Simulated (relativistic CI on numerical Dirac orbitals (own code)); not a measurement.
**Radial parameters of Mc65+**

Method of calculation: Dirac-Coulomb-Breit CI, separate exchange-only KLI orbitals for each configuration, a model potential for QED, unscaled Slater integrals (own radial code, finite nucleus).

Slater integrals F^k, G^k are unscaled and averaged over j, outside the closed core [Ar] 3d10; ζ comes from projecting the Hamiltonian with its Breit term on Σ l·s of the shell.

- 4s²4p⁶4d¹⁰4f⁴: F^2(4f,4f) = 494480, F^4(4f,4f) = 325350, F^6(4f,4f) = 238960, ζ(4f) = 117840 cm⁻¹; <r>(4f) = 0.2167, <r^2>(4f) = 0.05311 (bohr units).
- 4s²4p⁶4d¹⁰4f³5s: F^2(4f,4f) = 496700, F^4(4f,4f) = 326890, F^6(4f,4f) = 240120, ζ(4f) = 119110, G^3(4f,5s) = 70088 cm⁻¹; <r>(4f) = 0.2159, <r^2>(4f) = 0.05269, <r>(5s) = 0.3703, <r^2>(5s) = 0.1538 (bohr units).
- 4s²4p⁵4d¹⁰4f⁵: ζ(4p) = 5.3266e+06, F^2(4f,4f) = 493970, F^4(4f,4f) = 324990, F^6(4f,4f) = 238690, F^2(4p,4f) = 437720, G^2(4p,4f) = 340410, G^4(4p,4f) = 251130, ζ(4f) = 117020 cm⁻¹; <r>(4p) = 0.2297, <r^2>(4p) = 0.06042, <r>(4f) = 0.2169, <r^2>(4f) = 0.05321 (bohr units).

Averages of the first 10 configurations, taken without configuration mixing, which lowers the lowest level and can move excited configurations by several eV; other configurations of the list can lie among them:

```tsv
Configuration	Parity	States	Average energy above the lowest level (eV)
4s²4p⁶4d¹⁰4f⁴	even	1001	129.7
4s²4p⁶4d¹⁰4f³5s	odd	728	866.3
4s²4p⁵4d¹⁰4f⁵	even	12012	1481.1
4s²4p⁶4d¹⁰4f²5s²	even	91	1623.3
4s4p⁶4d¹⁰4f⁵	odd	4004	2394.0
4s²4p⁶4d¹⁰4f²5s5p	odd	1092	2009.9
4s²4p⁶4d¹⁰4f³5d	odd	3640	1613.6
4s²4p⁶4d⁹4f³5s²	odd	3640	2149.9
4s²4p⁶4d¹⁰4f²5p²	even	1365	2407.5
4s²4p⁶4d¹⁰4f³6s	odd	728	2183.9
```

Cost: the run behind this took 2.3 s on one thread (processor not recorded).
